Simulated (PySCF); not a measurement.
AtI: frontier orbitals

TPSS at R = 2.794 Å; basis At cc-pVDZ-PP with ECP60, I cc-pVDZ-PP with ECP28; scalar-relativistic core potentials; PySCF 2.14. State: ¹Σ⁺ (singlet), closed shell. Only the outer orbitals are listed, counted within each symmetry, core potentials removing the inner ones.

| orbital | occ. | ε (eV) | on At (%) | main shells (%) |
| --- | --- | --- | --- | --- |
| 7σ | 2 | -20.09 | 86 | 85 At s, 12 I s |
| 8σ | 2 | -17.44 | 15 | 85 I s, 13 At s |
| 9σ | 2 | -9.45 | 46 | 51 I p, 45 At p |
| 5π | 2 | -7.58 | 44 | 55 I p, 44 At p |
| 5π | 2 | -7.58 | 44 | 55 I p, 44 At p |
| 6π | 2 | -6.13 | 56 | 56 At p, 44 I p |
| 6π | 2 | -6.13 | 56 | 56 At p, 44 I p |
| 10σ | 0 | -4.57 | 53 | 52 At p, 46 I p |
| 11σ | 0 | 6.33 | 54 | 38 I d, 35 At d, 20 At p |
| 12σ | 0 | 6.65 | 73 | 65 At s, 26 I s |

Q: Which are the highest filled and the lowest empty level, where do they sit, and how wide is the gap?

A: Highest filled 6π at -6.13 eV (in %: 56 At p, 44 I p); lowest empty 10σ at -4.57 eV (in %: 52 At p, 46 I p); the gap at TPSS is 1.56 eV.

* bond order (Mayer): 1.05
* ⟨S²⟩: 0.000
* charge on At (Mulliken, basis-dependent): 0.05
* charge on At (Löwdin, basis-dependent): 0.04
* dipole moment (positive dipole means At(−)I(+)): -0.69 D

Spin–orbit coupling is left out, which matters for elements this heavy, above all for dissociation energies.
